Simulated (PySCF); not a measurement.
Mapped SMILES: `[F:1][c:2]1[cH:3][cH:4][cH:5][n:6][cH:7]1`. Each H is labelled by its parent atom.

Computed data (PySCF 2.14): spin–spin couplings from B3LYP/pcJ-1 (spin–dipole term only in couplings to heteroatoms), shieldings: GIAO B97-2/pcSseg-2, geometry from PBE0-D3(BJ)/def2-SVP. A single conformation, no relativistic terms, no solvent.

Question: Predict the 2D correlation tables (HSQC, COSY, HMBC).

Answer: 

HSQC (one-bond C–H):
```
          δH          δC  1J(C,H) (Hz)
8.68 (H(C7))  145.5 (C7)           191
8.60 (H(C5))  151.9 (C5)           190
7.36 (H(C3))  127.9 (C3)           171
7.32 (H(C4))  129.9 (C4)           172
```

COSY cross peaks (|J| ≥ 2 Hz):
```
          δH            δH  abs. J (Hz)  bonds
8.68 (H(C7))  7.36 (H(C3))          3.0      4
8.60 (H(C5))  7.32 (H(C4))          5.2      3
7.36 (H(C3))  7.32 (H(C4))          9.3      3
```

HMBC (two and three bonds, |J| ≥ 2.5 Hz):
```
          δH                                       δC [abs. J in Hz]
8.68 (H(C7))                     151.9 (C5) [12.4], 127.9 (C3) [4.3]
8.60 (H(C5))  145.5 (C7) [13.0], 129.9 (C4) [11.0], 127.9 (C3) [8.0]
7.36 (H(C3))    168.5 (C2) [4.6], 151.9 (C5) [7.4], 145.5 (C7) [3.8]
7.32 (H(C4))                      168.5 (C2) [9.6], 151.9 (C5) [3.4]
```

Scale: 1H (31.36 ppm), 13C (183.46 ppm) against TMS (reference shieldings calculated alike).

Common functionals overestimate the size of one-bond C–F couplings by tens of Hz; these are unscaled. Unscaled 3J(H,H) at this level run about 10 % above measured values. Shifts are as computed. Against solution values, carbons near 30 ppm lie about +4 ppm off and those near 130 ppm about +7 ppm. Of 1211 compounds with measured shifts, 218 miss one by over three times the rms of a fit or turn the order of signals round; such compounds aren't used in these exercises.

Wall-clock times with 11 atoms in the input: B3LYP/pcJ-1 indirect spin-spin coupling, 50 s; B97-2/pcSseg-2 NMR shielding, 70 s. They ran on one thread (processor not recorded). Each time covers all that its run computed.
